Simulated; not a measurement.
Two structures of C2H8AlN, closed shell, reached by relaxing down either side of one saddle point (PBE0-D4/def2-TZVP). Energies are electronic, without zero-point energy. Program: an electronic-structure code. Basis: def2-TZVPP and def2-QZVPP. Cores are frozen in the correlated methods. Extrapolation: Hartree–Fock as exp(−7.88 √X), correlation as X^−2.97. First:

```
12
angstrom
Al 0.4690 -0.8657 0.7871
C 1.6655 0.3866 -0.1662
H 0.4365 -2.3976 0.3000
H 0.2347 -0.6353 2.3609
N -1.3577 -0.2957 0.1209
C -1.6282 0.6267 -0.6993
H 1.6168 0.2872 -1.2566
H 1.4813 1.4371 0.0857
H 2.7064 0.1864 0.1104
H -2.1669 -0.7985 0.4769
H -0.8095 1.2051 -1.1202
H -2.6479 0.8639 -0.9995
```

Second:

| atom | x (Å) | y (Å) | z (Å) |
| --- | --- | --- | --- |
| Al1 | -0.3296 | -1.8891 | 1.2139 |
| C2 | 0.7628 | 1.3495 | -0.7476 |
| H3 | 0.0889 | -2.9674 | 0.1311 |
| H4 | -0.5806 | -2.1949 | 2.7477 |
| N5 | -0.5332 | -0.2207 | 0.6654 |
| C6 | -0.3509 | 0.3199 | -0.6663 |
| H7 | 0.8653 | 1.7391 | -1.7641 |
| H8 | 0.5600 | 2.1958 | -0.0846 |
| H9 | 1.7171 | 0.9105 | -0.4468 |
| H10 | -0.7862 | 0.4990 | 1.3285 |
| H11 | -0.1291 | -0.5105 | -1.3447 |
| H12 | -1.2844 | 0.7689 | -1.0324 |

(1) Which bonds change from the first to the second?

(2) Give the saddle point's structure and its height above each. (An estimate is asked for; the value comes from the calculation.)

T1 diagnostic: at most 0.016.

Results:

(1) CH₅Al ([CH3][AlH2]) + CH₃N ([CH2][NH]) → C₂H₈AlN ([CH3][CH2][NH][AlH2]); bonds formed: C2–C6; dative contacts that become bonds: Al1–N5; bonds broken: Al1–C2.

(2) Computed: 121.9 kJ/mol above the first and 191.4 kJ/mol above the second (CCSD(T) at an estimated basis limit (MP2 extrapolated from triple and quadruple zeta, plus CCSD(T) − MP2 in triple zeta)).
```
12
angstrom
Al 0.1640 -1.0765 0.6717
C 1.0901 0.6442 -0.2175
H 0.6239 -2.3624 -0.1335
H 0.3867 -0.8085 2.2197
N -1.6225 -0.4882 0.2404
C -0.9980 0.2830 -0.6577
H 1.1893 0.9609 -1.2538
H 1.0496 1.5131 0.4389
H 2.0229 0.1011 0.0068
H -2.0126 0.0635 0.9982
H -0.7429 -0.1888 -1.6038
H -1.1504 1.3587 -0.7095
```

Labels in which every atom is bracketed show which atoms are joined, not bond orders.

For scale, one of the runs: CCSD(T)/def2-TZVPP, 247 basis functions, launched by `dft run in.yaml --threads 4 --pin off --events-out ev --progress --plain --max-ram 9574MiB`. Time: 78 s of wall clock on 4 CPU threads of an Arm Neoverse V2; the host was shared. Peak host memory: 5 GiB.
